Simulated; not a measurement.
Exchange energies: the exact (Fock) value of the Kohn-Sham orbitals and density-functional approximations, in hartree. Species: In2+ [Kr] 4d10 5s1; N [He] 2s2 2p3; Re+ [Xe] 4f14 5d5 6s1; Cm3+ [Rn] 5f7. Method: non-relativistic Kohn-Sham, LDA (Slater exchange, Perdew-Wang correlation), spin-polarised, spherical densities, point nucleus; computed with a radial shooting solver on a logarithmic mesh with Libxc functionals. Every spin shell is full or empty, so the densities are truly spherical. Functionals are evaluated on that one density, not self-consistently.

functional      In2+         N       Re+      Cm3+
exact       -153.276  -6.54345  -309.755  -461.829
LDA          -145.78   -5.8570   -297.95   -445.63
B88          -153.32   -6.5472   -310.31   -462.07
PBE          -152.63   -6.5040   -309.02   -460.27
revPBE       -152.85   -6.5588   -309.30   -460.61
RPBE         -152.93   -6.5754   -309.41   -460.74
PW91         -153.27   -6.5286   -310.24   -461.99
PW86         -153.00   -6.5981   -308.97   -459.72
OPTX         -155.16   -6.5481   -315.73   -471.54
WC           -151.95   -6.3986   -308.11   -459.16
AM05         -146.31   -5.9814   -298.60   -446.41
SOGGA        -149.77   -6.2541   -304.35   -454.07
EV93         -152.86   -6.7534   -308.56   -459.24
APBE         -153.76   -6.5948   -310.89   -462.77
SCAN         -153.55   -6.5547   -310.21   -461.85
Tao-Mo       -152.05   -6.5731   -307.48   -457.99

Cost: 4 timed runs behind this needed 0.14 to 0.45 s of wall time each, on one thread (processor not recorded).
